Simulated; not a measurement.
SiHMe2Et (C4H12Si). Charge 0, multiplicity 1. Geometry r2SCAN-D4/def2-SVP; atoms count from 1.

Cartesian coordinates in Å:
```
C -0.755 1.656 -0.542
C -0.119 0.502 2.253
C 0.160 -1.292 -0.251
C 0.506 -1.445 -1.736
Si 0.338 0.465 0.426
H 1.770 0.892 0.270
H -0.470 1.695 -1.606
H -0.680 2.680 -0.141
H -1.814 1.351 -0.488
H 0.512 -0.188 2.838
H -1.170 0.204 2.402
H 0.007 1.511 2.677
H -0.878 -1.626 -0.064
H 0.799 -1.958 0.359
H 0.403 -2.488 -2.080
H -0.152 -0.828 -2.372
H 1.543 -1.132 -1.943
```

Another isomer (singlet) lies 0.57 eV lower at PBE0-D4/def2-TZVP; other spin states weren't run for this one.

Q: Estimate the Mulliken populations from the PBE0/def2-TZVP orbitals of the program.

A: 
```tsv
atom	charge (e)
C1	-0.51
C2	-0.49
C3	-0.30
C4	-0.38
Si5	0.31
H6	-0.04
H7	0.14
H8	0.14
H9	0.13
H10	0.14
H11	0.13
H12	0.14
H13	0.11
H14	0.12
H15	0.13
H16	0.12
H17	0.13
```
Mulliken values and Mayer orders depend strongly on the basis.

Q: And the Mayer bond orders between bonded heavy atoms (over 0.3)?

A: C1–Si5 0.99 (1.88 Å); C2–Si5 1.00 (1.88 Å); C3–C4 0.99 (1.53 Å); C3–Si5 0.99 (1.89 Å).
